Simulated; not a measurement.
Isolated molecules relaxed with PBE0-D4/def2-TZVP; ΔE leaves out vibrations. CBS: MP2 limit from def2 TZ/QZ plus the TZ coupled-cluster correction, frozen cores. This one scheme is used for every species. Functionals use def2-TZVPP. B3LYP here is the variant with VWN-RPA as its local correlation; programs differ in this. Each species was taken in one conformer, which may not be the lowest.

`COB(N)OC` + SiH₄ → `COB(N)[SiH3]` + CH₃OH  (formal exchange of groups at a B–O bond)

(1) Is it downhill or uphill in electronic energy at CCSD(T)/CBS, and by how much? (Estimate.)

(2) What do these levels give: r2SCAN-D4, PBE0-D4, B3LYP-D4, ωB97M-V, B3LYP, MP2/def2-TZVPP, SCS-MP2/def2-TZVPP, CCSD(T)/def2-TZVPP, HF/def2-QZVPP, SCS-MP2/def2-QZVPP, HF/CBS(def2), CCSD/CBS(def2)? (Best estimate.)

Largest T1 diagnostic among the species: 0.013.

Answers

(1) The program gave: Uphill: ΔE = +32.0 kcal/mol.

(2) The program gave: r2SCAN-D4 31.9, PBE0-D4 29.5, B3LYP-D4 32.2, ωB97M-V 32.8, B3LYP 32.4, MP2/def2-TZVPP 33.4, SCS-MP2/def2-TZVPP 33.9, CCSD(T)/def2-TZVPP 32.6, HF/def2-QZVPP 38.5, SCS-MP2/def2-QZVPP 33.6, HF/CBS(def2) 38.5, CCSD/CBS(def2) 32.8 kcal/mol.

In def2-TZVPP, CCSD(T) changes the Hartree–Fock value by −5.8 kcal/mol (the triples alone add −0.8 kcal/mol) and MP2 changes it by −5.0 kcal/mol. From PBE to PBE0 (25 % exact exchange), in def2-TZVPP and without D4, ΔE moves by +2.1 kcal/mol.

Wall times of runs on species here (5 to 14 atoms): PBE0-D4/def2-TZVPP single point (4 runs), 0.45 to 2 s each on 2 to 8 threads; CCSD(T)/def2-QZVPP single point (2 runs), 12 to 87 s each on 2 threads. They ran on Arm Neoverse V1 or Intel Xeon 6975P-C (where recorded). Some hosts were shared, and the program was a development build.
